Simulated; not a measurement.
Q: The mean radii <r> (bohr) of the occupied orbitals of an atom or ion are listed with their occupations. All-electron calculation, non-relativistic Kohn-Sham, PBE, spin-polarised, spherical densities, point nucleus. Program: a radial shooting solver on a logarithmic mesh with Libxc functionals.

| orbital | occ. | <r> |
|---|---|---|
| 1s up | 1 | 0.01643 |
| 1s down | 1 | 0.01643 |
| 2s up | 1 | 0.06798 |
| 2s down | 1 | 0.06795 |
| 2p up | 3 | 0.05728 |
| 2p down | 3 | 0.05727 |
| 3s up | 1 | 0.1585 |
| 3s down | 1 | 0.1587 |
| 3p up | 3 | 0.1489 |

Name the element and its charge. Open shells, if any, are filled with parallel spins first.

A: Z = 92, uranium, charge +77: U77+ in [Ne] 3s2 3p3. The 1s radius gives Z: for a bare nucleus <r> = 1.5/Z, 0.0163 bohr for Z = 92, and screening makes it slightly larger (0.01643 here). The occupations add up to 15, and the charge is Z minus that.

Timing: the calculation behind this needed 0.07 s of wall time on one thread (processor not recorded).
